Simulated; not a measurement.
`C[SiH2]C(F)S` + H–F → `C[SiH2]F` + `FCS` at 298.15 K and 1 bar (ligand exchange at the Si–C bond).

Computed with an electronic-structure code on PBE0-D4/def2-TZVP structures; ΔE is electronic, products minus reactants. CCSD(T)/CBS is the MP2 limit (def2-TZVPP, def2-QZVPP) plus CCSD(T) − MP2 in def2-TZVPP, frozen cores. This one scheme is used for every species. Each species was taken in one conformer, which may not be the lowest.

```json
{"species": "`C[SiH2]C(F)S`", "CCSD(T)/CBS energy (Eh)": "-866.96013", "H − E (kJ/mol)": "241.1", "S (J/(mol·K))": "361.3"}
{"species": "H–F", "CCSD(T)/CBS energy (Eh)": "-100.39570", "H − E (kJ/mol)": "33.5", "S (J/(mol·K))": "173.6"}
{"species": "`C[SiH2]F`", "CCSD(T)/CBS energy (Eh)": "-430.00374", "H − E (kJ/mol)": "162.8", "S (J/(mol·K))": "286.2"}
{"species": "`FCS`", "CCSD(T)/CBS energy (Eh)": "-537.40796", "H − E (kJ/mol)": "116.5", "S (J/(mol·K))": "271.6"}
```

H − E and S are ideal-gas, rigid-rotor, harmonic terms from PBE0-D4/def2-TZVP, for one conformer and one mirror image of each species. 1 Eh = 2625.50 kJ/mol, R = 8.31446 J/(mol·K).

Problem. By hand: ΔE, ΔH, ΔS and ΔG.

Solution. ΔE = (-430.00374) + (-537.40796) − (-866.96013) − (-100.39570) = -0.05587 Eh = -146.7 kJ/mol. Δ(H − E) = 162.8 + 116.5 − 241.1 − 33.5 = 4.7, so ΔH = -142.0 kJ/mol. ΔS = 286.2 + 271.6 − 361.3 − 173.6 = 22.9 J/(mol·K). ΔG = -142.0 − 298.15 × (22.9)/1000 = -148.8 kJ/mol.

Problem. By hand: the equilibrium constant, and the temperature at which ΔG would vanish if ΔH and ΔS stayed fixed.

Solution. log₁₀ K = −ΔG/(RT ln 10) = 26.1. ΔH and −TΔS have one sign here, so there is no such temperature.

ΔH outweighs TΔS. A doubt of 5 kJ/mol in ΔE shifts log₁₀ K by 0.9 here. Other conformers and mirror images would add mixing entropy, several J/(mol·K) or more a flexible species. Modes under 60 cm⁻¹, often nearly free rotors, make the harmonic entropy too high. These are equilibria of isolated gas molecules and say nothing of rates. Largest T1 diagnostic: 0.012 (customary marks: 0.02 for closed shells, 0.045 for open ones).

Wall times of runs on species here (2 to 12 atoms): CCSD(T)/def2-QZVPP single point, 0.75 s on 2 threads; CCSD(T)/def2-TZVPP single point (4 runs), 0.25 to 90 s each on 2 to 4 threads, plus one NVIDIA H100 GPU for one of the runs; MP2/def2-QZVPP single point (3 runs), 7 to 17 s each on 2 to 4 threads; PBE0-D4/def2-TZVP vibrational analysis (4 runs), 1.2 s to 3.7 min each on 2 to 4 threads. They ran on various AMD EPYC, Arm Neoverse and Intel Xeon processors (where recorded). Some hosts and some GPUs were shared, so the times are rough. The program was a development build.
